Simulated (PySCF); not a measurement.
`C[Si](O)(O)[C@@H]1C[C@H]1F`, C4H9FO2Si

Molfile (atoms numbered from 1):
```
C4H9FO2Si
     RDKit          3D

 17 17  0  0  0  0  0  0  0  0999 V2000
   -2.0506   -0.4419   -1.0245 C   0  0  0  0  0  0  0  0  0  0  0  0
   -0.8096    0.4602    0.0970 Si  0  0  0  0  0  4  0  0  0  0  0  0
   -0.2118    1.8015   -0.5984 O   0  0  0  0  0  0  0  0  0  0  0  0
   -1.5221    0.9863    1.4753 O   0  0  0  0  0  0  0  0  0  0  0  0
    0.6929   -0.6274    0.4352 C   0  0  2  0  0  0  0  0  0  0  0  0
    1.9920   -0.0204    0.9111 C   0  0  0  0  0  0  0  0  0  0  0  0
    1.8721   -0.5382   -0.4766 C   0  0  1  0  0  0  0  0  0  0  0  0
    2.5345   -1.6944   -0.7885 F   0  0  0  0  0  0  0  0  0  0  0  0
   -2.9123    0.1855   -1.2348 H   0  0  0  0  0  0  0  0  0  0  0  0
   -1.6016   -0.7087   -1.9752 H   0  0  0  0  0  0  0  0  0  0  0  0
   -2.4180   -1.3578   -0.5721 H   0  0  0  0  0  0  0  0  0  0  0  0
   -0.6658    2.6320   -0.4797 H   0  0  0  0  0  0  0  0  0  0  0  0
   -1.9126    0.3741    2.0909 H   0  0  0  0  0  0  0  0  0  0  0  0
    0.5025   -1.6270    0.8068 H   0  0  0  0  0  0  0  0  0  0  0  0
    2.5928   -0.5885    1.6051 H   0  0  0  0  0  0  0  0  0  0  0  0
    2.0407    1.0482    1.0457 H   0  0  0  0  0  0  0  0  0  0  0  0
    1.8697    0.1285   -1.3272 H   0  0  0  0  0  0  0  0  0  0  0  0
  1  2  1  0
  2  3  1  0
  2  4  1  0
  2  5  1  0
  5  6  1  0
  6  7  1  0
  7  8  1  0
  7  5  1  0
  1  9  1  0
  1 10  1  0
  1 11  1  0
  3 12  1  0
  4 13  1  0
  5 14  1  1
  6 15  1  0
  6 16  1  0
  7 17  1  6
M  END
```

The calculation used TDDFT wB97X-D/def2-SVPD circular dichroism and optical rotation, one conformer, gas phase (PySCF). Geometry: GFN2-xTB.

The molecule is flexible and this is one conformer; a measurement averages over conformers.

(1) Draw the ECD and absorption spectra from the lowest 12 states, each a Gaussian of half-width 0.25 eV at 1/e height.

Results:

(1) 
```tsv
E (eV)	λ (nm)	Δε (L mol⁻¹ cm⁻¹)	ε (L mol⁻¹ cm⁻¹)
6.93	179	+0.41	62.7
7.03	176	+1.74	264
7.13	174	+5.32	811
7.23	171	+11.83	1800
7.33	169	+19.09	2920
7.43	167	+22.22	3430
7.53	165	+18.24	2960
7.63	162	+9.32	1930
7.73	160	-0.15	1070
7.83	158	-8.09	738
7.93	156	-15.91	862
8.03	154	-26.09	1370
8.13	152	-36.73	2210
8.23	151	-38.50	3170
8.33	149	-22.19	4000
8.43	147	+8.44	4600
8.53	145	+35.17	5040
8.63	144	+40.62	5410
8.73	142	+24.74	5880
8.83	140	+2.52	6680
8.93	139	-13.00	7650
```
Δε uses R in velocity form, ε uses f in length form. Only the states computed contribute, so the short-wavelength end is incomplete.

Run time: the PySCF run behind this (17 atoms in its input) took 3.4 min of wall time on one thread of Arm Neoverse V1, with a peak memory of 1.1 GiB. The host was shared, so the time is rough.
